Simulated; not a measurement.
Values are calculated unless marked as measured or tabulated.
The mean radii <r> (bohr) of the occupied orbitals of an atom or ion are listed with their occupations. Code: a radial shooting solver on a logarithmic mesh with Libxc functionals. Model: Dirac Kohn-Sham, XLYP, spin-unpolarised, spherical densities, finite nucleus; Fermi nuclear charge, rms radius of each element as measured or else 0.836 A^(1/3) + 0.57 fm.

| orbital | occ. | <r> |
|---|---|---|
| 1s1/2 | 2 | 0.01070 |
| 2s1/2 | 2 | 0.04394 |
| 2p1/2 | 2 | 0.03454 |
| 2p3/2 | 4 | 0.04705 |
| 3s1/2 | 2 | 0.1157 |
| 3p1/2 | 2 | 0.1074 |
| 3p3/2 | 4 | 0.1297 |
| 3d3/2 | 4 | 0.1108 |
| 3d5/2 | 6 | 0.1171 |
| 4s1/2 | 2 | 0.2487 |
| 4p1/2 | 2 | 0.2446 |
| 4p3/2 | 4 | 0.2860 |
| 4d3/2 | 4 | 0.2780 |
| 4d5/2 | 6 | 0.2894 |
| 4f5/2 | 6 | 0.2696 |
| 4f7/2 | 8 | 0.2749 |
| 5s1/2 | 2 | 0.4972 |
| 5p1/2 | 2 | 0.5078 |
| 5p3/2 | 4 | 0.5919 |
| 5d3/2 | 4 | 0.6344 |
| 5d5/2 | 6 | 0.6612 |
| 6s1/2 | 2 | 1.054 |
| 6p1/2 | 2 | 1.143 |
| 5f5/2 | 6 | 0.8201 |
| 6p3/2 | 4 | 1.387 |
| 5f7/2 | 8 | 0.8419 |
| 6d3/2 | 1.6 | 1.856 |
| 6d5/2 | 2.4 | 1.961 |

Name the element and its charge. Open shells, if any, are shared by 2j + 1.

Answer. Z = 107, bohrium, charge +3: Bh3+ in [Rn] 5f14 6d4. The 1s radius gives Z: for a bare nucleus <r> = (2 gamma + 1)/(2Z) with gamma = sqrt(1 - (Z/c)^2), 0.01051 bohr for Z = 107, and screening makes it slightly larger (0.01070 here). The occupations add up to 104, and the charge is Z minus that.

Time and hardware: the calculation behind this needed 0.2 s of wall time on one thread (processor not recorded).
